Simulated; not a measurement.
Reactions of `C[Si](C)(C)[O][Ga]([Cl])[Cl]`.

Program: an electronic-structure code. Geometries: PBE0-D4/def2-TZVP. ΔE: electronic, gas phase. CBS: MP2 limit from def2 TZ/QZ plus the TZ coupled-cluster correction, frozen cores. This one scheme is used for every species, atoms too. For atomizations the MP2-based limit and the directly extrapolated one differ by several kJ/mol either way, and by 10 to 25 for some Ge, Se and Sn compounds, so smaller differences from it don't rank the levels. Open shells (•) are unrestricted, without spin–orbit coupling. Spin–orbit coupling would lower the free atoms: a little for C, Cl, O, Si; clearly for Ga. def2 core potentials past Kr. Bonds to Ga, Ge, In, Li, Se are less sure, by a few kJ/mol each and by 10 to 20 or more in all where they break to atoms, as the def2 sets lack core-valence functions. Scalar relativity is left out up to krypton. One conformer a species, not always the lowest.

```csv
reaction,CCSD/CBS(def2) (eV),CCSD(T)/CBS(def2) (eV)
`C[Si](C)(C)[O][Ga]([Cl])[Cl]` + H₂ → `C[SiH](C)C` + `[OH][Ga]([Cl])[Cl]`,1.04,1.08
`C[Si](C)(C)[O][Ga]([Cl])[Cl]` + `C[Si](C)(C)O` → `C[Si](C)(C)O[Si](C)(C)C` + `[OH][Ga]([Cl])[Cl]`,-0.06,-0.06
`C[Si](C)(C)[O][Ga]([Cl])[Cl]` → 3 C• + 2 Cl• + Ga• + 9 H• + O• + Si•,65.48,66.39
`C[Si](C)(C)[O][Ga]([Cl])[Cl]` + H₂Se → `[Cl][Ga]([Cl])[SeH]` + `C[Si](C)(C)O`,-0.34,-0.33
`C[Si](C)(C)[O][Ga]([Cl])[Cl]` + HCl → `[Cl][Ga]([Cl])[Cl]` + `C[Si](C)(C)O`,-0.35,-0.33
`C[Si](C)(C)[O][Ga]([Cl])[Cl]` + NH₃ → `[NH2][Ga]([Cl])[Cl]` + `C[Si](C)(C)O`,0.28,0.30
`C[Si](C)(C)[O][Ga]([Cl])[Cl]` + `[CH3][Ge]([CH3])([CH3])[Cl]` → `[CH3][Ga]([Cl])[Cl]` + `C[Si](C)(C)[O][Ge]([CH3])([CH3])[Cl]`,-0.04,-0.05
`C[Si](C)(C)[O][Ga]([Cl])[Cl]` + `[OH][In]([Cl])[Cl]` → `C[Si](C)(C)[O][In]([Cl])[Cl]` + `[OH][Ga]([Cl])[Cl]`,-0.02,-0.03
`C[Si](C)(C)[O][Ga]([Cl])[Cl]` + `[Li][OH]` → `[Li][O][Si](C)(C)C` + `[OH][Ga]([Cl])[Cl]`,-0.17,-0.17
`C[Si](C)(C)[O][Ga]([Cl])[Cl]` → `C[O][Ga]([Cl])[Cl]` + `C[Si]C`,4.71,4.74
```

Largest T1 diagnostic: 0.014, for `[OH][In]([Cl])[Cl]`.

Wall-clock times of runs on species here (2 to 27 atoms): PBE0-D4/def2-TZVP relaxation (21 runs), 0.15 to 46 s each on 2 to 6 threads, plus one NVIDIA H100 GPU for 7 of the runs; PBE0-D4/def2-TZVP vibrational analysis (17 runs), 0.15 s to 4.1 min each on 2 to 4 threads, plus one NVIDIA H100 GPU for 3 of the runs. They ran on various AMD EPYC, Arm Neoverse and Intel Xeon processors (where recorded). Some hosts and some GPUs were shared, and the program was a development build.
